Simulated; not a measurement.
One reagent, a row of partners

Four-centre ligand exchange: SiH₃Cl ([SiH3][Cl]) meets different reagents, and the same bond of it breaks. Each row is one chosen step, not always the lowest open to these reactants.

Gas-phase electronic energies, without zero-point energy, by CCSD(T) at an estimated basis limit (MP2 extrapolated from triple and quadruple zeta, plus CCSD(T) − MP2 in triple zeta); the program, def2-TZVPP and QZVPP, frozen cores, on PBE0-D4/def2-TZVP structures. Extrapolation: Hartree–Fock as exp(−7.88 √X), correlation as X^−2.97. All energies, in eV, count from the separated reactants, without counterpoise correction; the start and end structures are the complexes reached by relaxing down from the saddle, and deeper ones may exist. Brackets give SMILES, or, where every atom is bracketed, only which atoms are joined. Steps whose reference was doubtful or whose search ended elsewhere are left out.

| reactants | products | broken | formed | start structure | saddle | end structure |
| --- | --- | --- | --- | --- | --- | --- |
| SiH₃Cl ([SiH3][Cl]) + HF | SiH₂ClF ([F][SiH2][Cl]) + H₂ | F–H, H–Si | F–Si, H–H | -0.141 | 1.509 | -1.251 |
| SiH₃Cl ([SiH3][Cl]) + SiH₄O ([OH][SiH3]) | Si₂H₅ClO ([SiH3][O][SiH2][Cl]) + H₂ | H–O, H–Si | H–H, O–Si | -0.153 | ? | -1.110 |
| SiH₃Cl ([SiH3][Cl]) + H₂O | SiH₃ClO ([OH][SiH2][Cl]) + H₂ | H–O, H–Si | H–H, O–Si | -0.151 | 1.646 | -0.866 |
| SiH₃Cl ([SiH3][Cl]) + CH₄O ([CH3][OH]) | CH₅ClOSi ([CH3][O][SiH2][Cl]) + H₂ | H–O, H–Si | H–H, O–Si | -0.213 | 1.433 | -0.854 |
| SiH₃Cl ([SiH3][Cl]) + HBr | SiH₂BrCl ([Cl][SiH2][Br]) + H₂ | Br–H, H–Si | Br–Si, H–H | -0.082 | 1.384 | -0.804 |
| SiH₃Cl ([SiH3][Cl]) + CH₅N ([CH3][NH2]) | CH₆ClNSi ([CH3][NH][SiH2][Cl]) + H₂ | H–N, H–Si | H–H, N–Si | -0.376 | 1.674 | -0.551 |

What is the height of the saddle for SiH₃Cl ([SiH3][Cl]) + SiH₄O ([OH][SiH3])? (To be estimated.)

Computed: 1.502 eV relative to the separated reactants, between the members at 1.433 and 1.509; above its start structure the barrier is 1.502 − (-0.153) ≈ 1.655 eV.

No T1 diagnostic of these runs exceeds 0.012. The filled d shells of Br are correlated in sets not built for that, so values that involve them are less sure.

For scale, one of the runs: CCSD(T)/def2-TZVPP, 258 basis functions (an equivalent command: `dft run in.yaml --threads 4`). Time: 2.2 min of wall clock on 4 CPU threads; the host was shared. Peak host memory: 5.7 GiB.
